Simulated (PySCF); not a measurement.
Caution: the highest occupied level lies above zero, a sign of self-interaction error and of too few diffuse functions.

# H4BSi, SMILES `[BH-][SiH3]` (charge -1, multiplicity 3)

Calculation: PySCF 2.14.0 with PBE0-D3(BJ)/def2-TZVPD.

```
Item                                                            Value
-----------------------------  --------------------------------------
highest occupied spin orbital                                 0.69 eV
total energy                                             -316.5192 Ha
cost                           about 30 core-seconds (a rough figure)
```

```xyz
6

B      1.3987    -0.4467    -0.2046
Si    -0.4618     0.0214    -0.0195
H      2.4932    -0.0812     0.1297
H     -1.4065    -0.9131    -0.7417
H     -0.9393     1.3754    -0.5378
H     -1.0844     0.0441     1.3739
```
Charge -1, spin multiplicity 3.
